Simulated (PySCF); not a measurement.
**Ionisation energy of Am⁵¹⁺ by level of theory**

Am⁵¹⁺ [Kr] 4d8 [4d3/2^4 4d5/2^4, M_J = 4] → Am⁵²⁺ [Kr] 4d7 [4d3/2^4 4d5/2^3, M_J = 9/2], as a difference of total energies. Computed with PySCF 2.14 in an uncontracted even-tempered set (16 s from 7.7 bohr⁻², ratio 2.8; 14 p from 10 bohr⁻², ratio 2.8; 9 d from 10 bohr⁻², ratio 2.8; 3 f from 42 bohr⁻², ratio 3), with the two-component X2C-1e Hamiltonian. Correlated levels: [Ar] 3d10 frozen; the 90 highest virtual spinors dropped. "Screened" scales the spin-orbit matrix elements by Boettger's factors to mimic the two-electron term; Breit and QED terms are absent.

```tsv
method	ionisation energy (eV)
GHF (spin-free)	3047.7
GMP2 (spin-free)	3048.1
GHF (screened spin-orbit)	3020.7
GMP2 (screened spin-orbit)	3021.0
```

Breit and QED terms and the two-electron picture change are absent.

The spin-free rows relax to the high-spin LS determinant and lack the spin-orbit shift.

The labels give the starting determinants; with spin-orbit coupling the two ends relaxed to ⟨J²⟩ = 20.00, ⟨L²⟩ = 13.53, ⟨S²⟩ = 1.96 and ⟨J²⟩ = 24.75, ⟨L²⟩ = 16.64, ⟨S²⟩ = 2.63.

For comparison: 3021 ± 4 eV (theoretical estimate listed by NIST; NIST Atomic Spectra Database, ionization energies).
